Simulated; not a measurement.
Problem. These are the eigenvalues of the occupied orbitals of an atom or ion with whole-number occupations (hartree). Calculated with a radial shooting solver on a logarithmic mesh with Libxc functionals: scalar-relativistic Kohn-Sham, PBE, spin-polarised, spherical densities, finite nucleus; Fermi nuclear charge, rms radius of each element as measured or else 0.836 A^(1/3) + 0.57 fm.

| orbital | eigenvalue |
|---|---|
| 1s up | -5117.640 |
| 1s down | -5116.051 |
| 2s up | -1254.318 |
| 2s down | -1251.534 |
| 2p up | -1093.592 |
| 2p down | -1090.489 |

Which element is it, and in what charge state? The configuration may be excited. Open shells, if any, are filled with parallel spins first.

Solution. Z = 96, curium, charge +88: Cm88+ in [He] 2s2 2p4. The list shows which subshells hold electrons but not how many an open one holds; the 1s level, -5117.6 hartree, gives Z - s = 101.2 by -(Z - s)^2/2, which with screening and relativity narrows Z to a few neighbours, and the depths of the outer levels then fix element, charge and occupations together.

Timing: the calculation behind this took 0.07 s of wall time on one thread (processor not recorded).
